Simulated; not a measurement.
Species: the argon ion Ar+. Configuration: [Ne] 3s2 3p4.75 3d0.25 (fractional occupations, a model configuration). Method: scalar-relativistic Kohn-Sham, exchange-only LDA, spin-polarised, spherical densities, finite nucleus; open shells are filled with parallel spins first; Fermi nuclear charge, rms radius 3.4274 fm; computed with a radial shooting solver on a logarithmic mesh with Libxc functionals.

Normalised radial functions P(r) = r R(r), r in bohr:

```
   r/bohr * 3p down (the largest magnitude, 0.832, reaches the edge; | marks zero)
 0.003672                             *
 0.004819                             *
 0.006326                             *
 0.008237                             *
  0.01081                             *
  0.01419                             *
  0.01863                             |*
  0.02445                             |*
  0.03209                             |*
  0.04179                             | *
  0.05485                             |   *
    0.072                             |    *
   0.0945                             |      *
    0.124                             |         *
   0.1628                             |           *
    0.212                             |            *
   0.2783                             |            *
   0.3653                             |       *
   0.4794                             *
   0.6293                   *         |
    0.826         *                   |
    1.084  *                          |
    1.412  *                          |
    1.853       *                     |
    2.432               *             |
    3.193                      *      |
    4.191                          *  |
    5.501                            *|
    7.163                             *
    9.402                             *
    12.34                             *
```

3p down: eigenvalue -20.726 eV, 1 radial node at r = 0.486 bohr, <r> = 1.56 bohr, 90 % of the charge inside 2.44 bohr.

Time and hardware: the calculation behind this took 0.11 s of wall time on one thread (processor not recorded).
